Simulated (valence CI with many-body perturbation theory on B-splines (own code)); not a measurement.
**Fl⁴¹⁺: calculated level list**

Level of theory: configuration interaction combined with many-body perturbation theory (CI+MBPT): five valence electrons over a frozen Dirac-Fock core [Xe] 4f14, a basis of 7 s, 7 p, 8 d, 6 f, 4 g, 1 h functions for each j, with the one-electron correlation potential Σ1, the two-electron term Σ2, the three-electron term Σ3, Breit, model QED; selected CI, second order for the rest, scaled by the run's own slope (own B-spline code, finite nucleus).

No measured spectrum was set against this ion. As an estimate, large intervals hold to a few tenths of a per cent, small ones and those within an open d or f shell to about a per cent. Excitations out of the core, of the other parity, are not computed and may begin above about 137 eV (a cautious bound); beyond it only levels of the ground parity were kept, without lifetimes. The start configuration was taken from a lighter ion of the sequence.

Levels 1 to 37 of 37, with energies above the lowest level, (5d3/2^4 5d5/2) J=5/2. "Leading %" is the weight of the configuration and term that name the level; weights of strongly mixed levels are sums over their largest components and can fall short. In the jj column 3d3/2^4 stands for four electrons in 3d with j = 3/2. Lifetimes count E1, E2, E3, M1 and M2 decay at the calculated energies, and are blank where another channel may lead or the interval is too uncertain; long ones can be off by a factor of two.

| No. | Configuration | Term | J | E (eV) | Leading % | Second component | Lifetime | Leading jj |
| --- | --- | --- | --- | --- | --- | --- | --- | --- |
| 1 | 5d5 | 2D | 5/2 | 0.00 | 28 | 22 % 5d5 4P |  | 5d3/2^4 5d5/2 (99 %) |
| 2 | 5d5 | 6S | 5/2 | 39.51 | 30 | 24 % 5d5 4P | 1.05 μs | 5d3/2^3 5d5/2^2 (98 %) |
| 3 | 5d5 | 4G | 7/2 | 43.29 | 29 | 25 % 5d5 2F | 2.33 μs | 5d3/2^3 5d5/2^2 (100 %) |
| 4 | 5d5 | 4D | 3/2 | 43.84 | 38 | 25 % 5d5 4P | 1.15 μs | 5d3/2^3 5d5/2^2 (99 %) |
| 5 | 5d5 | 2H | 11/2 | 44.28 | 47 | 28 % 5d5 4G |  | 5d3/2^3 5d5/2^2 (99 %) |
| 6 | 5d5 | 2G | 9/2 | 45.79 | 37 | 23 % 5d5 4F | 604 μs | 5d3/2^3 5d5/2^2 (99 %) |
| 7 | 5d5 | 2D | 5/2 | 46.97 | 40 | 22 % 5d5 2F | 56.5 μs | 5d3/2^3 5d5/2^2 (98 %) |
| 8 | 5d5 | 2F | 7/2 | 48.30 | 40 | 38 % 5d5 2G | 68.5 μs | 5d3/2^3 5d5/2^2 (99 %) |
| 9 | 5d5 | 2S | 1/2 | 48.41 | 36 | 32 % 5d5 4P | 192 μs | 5d3/2^3 5d5/2^2 (98 %) |
| 10 | 5d5 | 2D | 3/2 | 54.41 | 66 | 16 % 5d5 4F | 16.4 μs | 5d3/2^3 5d5/2^2 (98 %) |
| 11 | 5d5 | 6S | 5/2 | 82.36 | 40 | 25 % 5d5 2D | 563 ns | 5d3/2^2 5d5/2^3 (98 %) |
| 12 | 5d5 | 4D | 7/2 | 85.46 | 52 | 43 % 5d5 4G | 956 ns | 5d3/2^2 5d5/2^3 (100 %) |
| 13 | 5d5 | 4G | 11/2 | 86.10 | 51 | 48 % 5d5 2I | 1.43 μs | 5d3/2^2 5d5/2^3 (99 %) |
| 14 | 5d5 | 4G | 9/2 | 86.50 | 65 | 34 % 5d5 2G | 1.43 μs | 5d3/2^2 5d5/2^3 (99 %) |
| 15 | 5d5 | 4D | 1/2 | 87.64 | 79 | 19 % 5d5 2S | 764 ns | 5d3/2^2 5d5/2^3 (99 %) |
| 16 | 5d5 | 2I | 13/2 | 88.21 | 100 |  | 7.17 μs | 5d3/2^2 5d5/2^3 (100 %) |
| 17 | 5d5 | 4P | 3/2 | 88.47 | 54 | 36 % 5d5 4F | 604 ns | 5d3/2^2 5d5/2^3 (99 %) |
| 18 | 5d5 | 2F | 5/2 | 88.68 | 42 | 33 % 5d5 4D | 1.04 μs | 5d3/2^2 5d5/2^3 (99 %) |
| 19 | 5d5 | 2H | 9/2 | 90.86 | 52 | 48 % 5d5 4F | 958 ns | 5d3/2^2 5d5/2^3 (100 %) |
| 20 | 5d5 | 2G | 7/2 | 91.45 | 61 | 36 % 5d5 2F | 2.94 μs | 5d3/2^2 5d5/2^3 (100 %) |
| 21 | 5d5 | 4F | 5/2 | 91.81 | 66 | 26 % 5d5 2D | 870 ns | 5d3/2^2 5d5/2^3 (99 %) |
| 22 | 5d5 | 2D | 3/2 | 91.84 | 81 | 18 % 5d5 4D | 2.23 μs | 5d3/2^2 5d5/2^3 (98 %) |
| 23 | 5d5 | 4P | 1/2 | 93.90 | 51 | 44 % 5d5 2P | 1.26 μs | 5d3/2^2 5d5/2^3 (96 %) |
| 24 | 5d5 | 2G | 7/2 | 94.33 | 49 | 31 % 5d5 2F | 1.82 μs | 5d3/2^2 5d5/2^3 (99 %) |
| 25 | 5d5 | 2G | 9/2 | 97.09 | 81 | 10 % 5d5 2H | 3.36 μs | 5d3/2^2 5d5/2^3 (99 %) |
| 26 | 5d5 | 2P | 3/2 | 101.35 | 74 | 23 % 5d5 2D | 3.15 μs | 5d3/2^2 5d5/2^3 (99 %) |
| 27 | 5d5 | 2D | 5/2 | 103.08 | 82 | 9 % 5d5 2F | 2.07 μs | 5d3/2^2 5d5/2^3 (98 %) |
| 28 | 5d5 | 4P | 5/2 | 129.21 | 33 | 25 % 5d5 2F | 394 ns | 5d3/2 5d5/2^4 (98 %) |
| 29 | 5d5 | 2F | 7/2 | 132.47 | 28 | 26 % 5d5 4F | 566 ns | 5d3/2 5d5/2^4 (99 %) |
| 30 | 5d5 | 4D | 3/2 | 133.15 | 33 | 26 % 5d5 2D | 458 ns | 5d3/2 5d5/2^4 (99 %) |
| 31 | 5d5 | 2H | 11/2 | 133.48 | 53 | 26 % 5d5 2I | 742 ns | 5d3/2 5d5/2^4 (99 %) |
| 32 | 5d5 | 2G | 9/2 | 135.24 | 47 | 20 % 5d5 4F | 790 ns | 5d3/2 5d5/2^4 (99 %) |
| 33 | 5d5 | 2D | 5/2 | 136.63 | 54 | 23 % 5d5 2F | 736 ns | 5d3/2 5d5/2^4 (98 %) |
| 34 | 5d5 | 2G | 7/2 | 137.65 | 47 | 38 % 5d5 2F |  | 5d3/2 5d5/2^4 (99 %) |
| 35 | 5d5 | 2S | 1/2 | 139.16 | 40 | 37 % 5d5 2P |  | 5d3/2 5d5/2^4 (97 %) |
| 36 | 5d5 | 2D | 3/2 | 144.84 | 73 | 14 % 5d5 2P |  | 5d3/2 5d5/2^4 (98 %) |
| 37 | 5d5 | 2D | 5/2 | 178.78 | 34 | 24 % 5d5 2F |  | 5d5/2^5 (99 %) |

The ionisation energy to 5d4 3P_0 of the next ion comes out as 1526.3 eV. All 37 levels together are meant to be complete up to 136.69 eV.

Time and hardware: the calculation behind this took 8.8 min on one thread of Intel Xeon at 2.3 GHz. The host was shared with other jobs, which can slow a run.
